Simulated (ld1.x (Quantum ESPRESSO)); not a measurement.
**An odd input for ld1.x (Quantum ESPRESSO) 7.5 (Lr)**

Command:

```bash
ld1.x < Lr.in > Lr.out
```

Input:

```
&input
   title='Lr', zed=103., rel=2, dft='PBEE', iswitch=3,
   config='[Rn] 5f14 6d1 6f-2 7s2 7p0', rel_dist='average',
   nld=7, rlderiv=2.35, eminld=-7.0, emaxld=5.0, deld=0.02
 /
 &inputp
   pseudotype=2, tm=.true., lloc=-1, rcloc=1.80,
   nlcc=.false.,
   file_pseudopw='Lr.UPF', file_wfcaegen='ae.wfc', file_wfcncgen='nc.wfc', file_beta='beta', file_chi='chi'
 /
4
6S  1  0   2.00   0.00  2.00  2.00  0.0
6P  2  1   6.00   0.00  1.55  1.55  0.0
6D  3  2   1.00   0.00  2.05  2.05  0.0
6F  4  3  -2.00   0.10  2.15  2.15  0.0
 &test
   configts(1)='6s2 6p6 6d1 7s2 7p0'
 /
```

This is an input that runs to its end, with one change: functional typed as PBEE. The unchanged file is no sound one. Note: ghost states, extra bound levels that the all-electron valence spectrum of the same l lacks: f5/2 at -26.2 eV, f7/2 at -16.6 eV. A true bound ghost makes a file unfit for plane-wave use. The potential misses its own reference levels by up to 0.4 eV.

**Question.** How does the run end?

**Answer.** A file is written, but the pseudo-atom does not reach self-consistency. Messages: Warning: convergence not achieved; giving up minimization, the error is still        NaN; warning: convergence not achieved.

```
     Computing logarithmic derivative in   2.36089
     Computing the partial wave expansion
     R is outside the sphere for l=    0 j= 0.50
     R is outside the sphere for l=    1 j= 0.50
     R is outside the sphere for l=    1 j= 1.50
     R is outside the sphere for l=    2 j= 1.50
     R is outside the sphere for l=    2 j= 2.50
     R is outside the sphere for l=    3 j= 2.50
     R is outside the sphere for l=    3 j= 3.50

     ---------------------- Testing the pseudopotential ----------------------

     Lr
     dirac relativistic calculation

     atomic number is103.00   valence charge is 11.00
     dft =PBEE   lsd =0 sic =0 latt =0  beta=0.20 tr2=1.0E-14
     mesh =1301 r(mesh) = 101.01520 xmin = -7.00 dx = 0.01250

     n l  j  nl             e AE (Ry)       e PS (Ry)    De AE-PS (Ry)
     1 0 0.5 6S   1( 2.00)       -4.56068       -4.56068        0.00000
     2 1 0.5 6P   1( 2.00)       -2.70803       -2.70803        0.00000
     2 1 1.5 6P   1( 4.00)       -1.49365       -1.49365        0.00000
     3 2 1.5 6D   1( 0.40)       -0.00826       -0.00826        0.00000
     3 2 2.5 6D   1( 0.60)       -0.20766       -0.20766        0.00000
     2 0 0.5 7S   1( 2.00)       -0.27793       -0.27793        0.00000
     3 1 0.5 7P   1( 0.00)       -0.07895       -0.07895        0.00000
     3 1 1.5 7P   1( 0.00)       -0.04520       -0.04520        0.00000

     eps =     NaN  iter =201

     Etot =  -74417.500654 Ry,  -37208.750327 Ha,-1012501.676879 eV
     Etotps =          NaN Ry,            NaN Ha,            NaN eV

     Ekin =            NaN Ry,            NaN Ha,            NaN eV
     Encl =       0.000000 Ry,       0.000000 Ha,       0.000000 eV
     Ehrt =       0.000000 Ry,       0.000000 Ha,       0.000000 eV
     Ecxc =       0.000000 Ry,       0.000000 Ha,       0.000000 eV

     ---------------------- End of pseudopotential test ----------------------
```

Of two timed runs behind this (1 unconverged or failed), the shorter lasted 6.7 s of wall time and the longer 7 s, on one thread (processor not recorded).
